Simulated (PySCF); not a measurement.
**A series of related molecules**

Method: GIAO BHandHLYP/pcSseg-1 magnetisability, rotational g tensor and spin-rotation constants, non-relativistic, gas phase in PySCF 2.14.0. Geometry: GFN2-xTB.

Each molecule in one low-energy conformer. The parent is C#C[C@H](F)C#[N+][AlH2-][CH3].

Question: How does the isotropic susceptibility change along this series?
- C#C[C@H](F)C#[N+][AlH2-][CH3] (base)
- C=C[C@H](F)C#[N+][AlH2-][CH3] (H2 added to a C-C multiple bond)
- C#CCC#[N+][AlH2-][CH3] (terminal F group replaced by H)
- C#C[C@@H](C#[N+][AlH2-][CH3])CF (CH2 inserted into a C-F bond)
- C#C[C@]1(F)C#[N+][AlH2-][CH2]1 (ring closed by a new C-C bond)

Answer: 
```
                       molecule  χ, cgs (10⁻⁶ cm³/mol)  magnetisability anisotropy (10⁻³⁰ J/T²)
  C#C[C@H](F)C#[N+][AlH2-][CH3]                  -78.3                                      106
  C=C[C@H](F)C#[N+][AlH2-][CH3]                  -76.4                                      178
         C#CCC#[N+][AlH2-][CH3]                  -75.2                                      183
C#C[C@@H](C#[N+][AlH2-][CH3])CF                  -89.6                                      171
 C#C[C@]1(F)C#[N+][AlH2-][CH2]1                  -69.4                                       57
```
The isotropic susceptibility is lowest for C#C[C@@H](C#[N+][AlH2-][CH3])CF and highest for C#C[C@]1(F)C#[N+][AlH2-][CH2]1.

Time and hardware: 5 timed runs behind this (inputs of 13 to 18 atoms) took 24 to 53 s of wall time each (median 35 s), on one thread of Arm Neoverse V1. The hosts were shared, so the times are rough.
